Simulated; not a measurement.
The uranium ion U2+, configuration [Rn] 5f4 (the NIST ground configuration).

Method: scalar-relativistic Kohn-Sham, exchange-only PBE, spin-unpolarised, spherical densities, point nucleus; computed with a radial shooting solver on a logarithmic mesh with Libxc functionals.

Energy parts (eV):
| part | energy |
|---|---|
| total | -761177.25 |
| kinetic | 896619.22 |
| electron-nucleus | -1927513.26 |
| Hartree | 282397.91 |
| exchange | -12681.11 |

Orbitals (lengths in bohr, moments of r in powers of bohr; r(90%) holds 90 % of the orbital's charge):
orbital  occ.  eigenvalue (eV)       <r^4>      <r^2>  r(90%)
1s          2        -116120.7   1.951e-07  0.0002612  0.0253
2s          2        -21717.90  0.00002674   0.003904  0.0895
2p          6        -18031.00  0.00002441   0.003496  0.0874
3s          2        -5488.657   0.0009438    0.02501   0.217
3p          6        -4465.809    0.001128    0.02686   0.228
3d         10        -3581.863   0.0008712    0.02236   0.214
4s          2        -1404.067     0.01910     0.1156   0.458
4p          6        -1070.173     0.02659     0.1351   0.498
4d         10        -735.2182     0.03347     0.1475   0.530
4f         14        -380.1157     0.03876     0.1473   0.550
5s          2        -317.8029      0.3466     0.4972   0.941
5p          6        -214.7783      0.5757     0.6345    1.07
5d         10        -106.7697       1.209     0.8920    1.29
6s          2         -57.0158       8.742      2.463    2.11
6p          6         -32.9861       22.05      3.831    2.67
7s          0         -13.8726       320.1      15.01    5.22
6d          0         -12.3645       168.2      10.11    4.48
5f          4         -12.3096       24.23      3.131    2.63
7p          0          -9.4938       823.4      24.12    6.60

The highest occupied level is 5f at -12.310 eV. The configuration is held as typed, so some empty levels lie below it. Summed over all electrons, <r^2> = 59.20 bohr^2, which gives a Langevin (diamagnetic) susceptibility term of -46.9 x 10^-6 cm^3/mol. The density falls to 0.001 e/bohr^3 at r = 3.90 bohr. For comparison, the ionisation energy in NIST's Atomic Spectra Database is 19.8 eV (measured). In exact Kohn-Sham theory the highest level is minus the ionisation energy, but local and semilocal functionals leave it too shallow, through self-interaction and a potential that decays too fast; potentials with the right tail come closer.

Beside tabulated values, note that spin-unpolarised runs miss the spin-polarisation part of the exchange energy of open shells, and scalar-relativistic runs lack spin-orbit coupling.

Timing: the run behind this needed 0.23 s on one thread (processor not recorded).
